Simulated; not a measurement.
## cubic cage (HSiO1.5)7(ethylSiO1.5) (charge 0, multiplicity 1)

All values below come from an electronic-structure code with PBE0-D3(BJ)/def2-SVP // PBE-D3(BJ)/def2-SVP.

```
Item                                           Value
-------------  -------------------------------------
HOMO                                        -8.84 eV
dipole moment                                 1.18 D
LUMO                                         0.51 eV
HOMO–LUMO gap                                9.35 eV
total energy                            -89793.63 eV
cost           about 7 core-minutes (a rough figure)
```

```xyz
34

Si     1.3970    -0.1717     1.2165
Si    -0.9183     2.0415     1.1417
Si    -3.1193    -0.2513     0.9220
Si    -0.8147    -2.4600     0.9803
Si     1.5733    -0.0442    -1.9783
Si    -0.7246     2.1654    -2.0377
Si    -2.9260    -0.1326    -2.2590
Si    -0.6251    -2.3402    -2.2035
O      0.4285     1.1526     1.5171
O      0.5051    -1.5629     1.4308
O      1.9324    -0.1012    -0.3618
O     -2.2838     1.1179     1.3513
O     -0.8318     2.5706    -0.4311
O     -2.2090    -1.5993     1.2553
O     -3.4867    -0.2036    -0.6974
O     -0.7091    -2.8600    -0.6289
O      0.6716     1.3104    -2.3141
O      0.7304    -1.4062    -2.4211
O     -2.0423     1.2559    -2.4804
O     -1.9829    -1.4610    -2.5815
H     -0.9923     3.2170     2.0391
H     -4.3772    -0.3129     1.6998
H     -0.8521    -3.7037     1.7827
H      2.8324     0.0132    -2.7557
H     -0.7002     3.4043    -2.8475
H     -4.0798    -0.1230    -3.1861
H     -0.5494    -3.5174    -3.0978
C      2.8532    -0.1478     2.3683
C      3.6945     1.1327     2.2568
H      3.4646    -1.0501     2.1506
H      2.4638    -0.2842     3.4004
H      4.5552     1.1182     2.9557
H      4.0973     1.2611     1.2314
H      3.0887     2.0324     2.4881
```
Charge 0, spin multiplicity 1.
